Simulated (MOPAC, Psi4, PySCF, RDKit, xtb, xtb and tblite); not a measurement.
Two geometries of C6H8OS, SMILES CCc1ccc(O)s1, relaxed at GFN2-xTB with one dihedral held; other torsions can differ between them too.

Structure A

```
16

C      2.2837     0.7671     0.5196
C      1.6271    -0.0741    -0.5766
C      0.1673    -0.2461    -0.3306
C     -0.4989    -1.3447     0.0995
C     -1.8928    -1.1420     0.2604
C     -2.2646     0.1255    -0.0502
O     -3.4946     0.6950    -0.0211
S     -0.9232     1.1010    -0.5480
H      2.1561     0.2905     1.4889
H      1.8284     1.7539     0.5573
H      3.3471     0.8806     0.3240
H      2.0933    -1.0611    -0.6124
H      1.7824     0.4133    -1.5420
H     -0.0184    -2.2866     0.2965
H     -2.5776    -1.9040     0.5898
H     -4.1437     0.0449     0.2717
```

Structure B

```
16

C      2.2798     0.7876     0.5008
C      1.6263    -0.0730    -0.5824
C      0.1646    -0.2335    -0.3412
C     -0.5091    -1.3205     0.1090
C     -1.9045    -1.1184     0.2414
C     -2.2870     0.1328    -0.1140
O     -3.5229     0.6716    -0.0074
S     -0.9147     1.1077    -0.5940
H      2.1410     0.3332     1.4791
H      1.8319     1.7787     0.5138
H      3.3455     0.8893     0.3110
H      2.0879    -1.0626    -0.5951
H      1.7892     0.3943    -1.5569
H     -0.0297    -2.2573     0.3312
H     -2.5964    -1.8670     0.5801
H     -3.8207     1.0405    -0.8477
```

**Question.** Which is lower in energy at the level B3LYP-D3(BJ)/def2-SVP // GFN2-xTB (Psi4), and by how much?

**Answer.** A is lower, by 4.54 kJ/mol (dihedral S8–C6–O7–H16: 180° in A, 60° in B).

E(B) − E(A) in kJ/mol at the other levels, on the same two geometries: GFN2-xTB (xtb and tblite) 3.48; MMFF94 // GFN2-xTB (RDKit) 14.40; B3LYP/def2-SVP // GFN2-xTB (Psi4) 4.60; PBE/def2-SVP // GFN2-xTB (Psi4) 4.50; PBE-D3(BJ)/def2-SVP // GFN2-xTB (Psi4) 4.50; UFF // GFN2-xTB (RDKit) 18.09; PM6, restricted, heats of formation // GFN2-xTB (MOPAC) 6.74; PM3, restricted, heats of formation // GFN2-xTB (MOPAC) 9.29; GFN1-xTB // GFN2-xTB (xtb) 4.23; restricted B3LYP/6-31G*, spherical d, density fitting // GFN2-xTB (PySCF) 3.12; restricted Hartree-Fock/STO-3G // GFN2-xTB (PySCF) 14.86; restricted Hartree-Fock/LANL2DZ, with its core potentials past Ne // GFN2-xTB (PySCF) 0.96; restricted B3LYP/6-311+G**, spherical d, density fitting // GFN2-xTB (PySCF) 1.61.
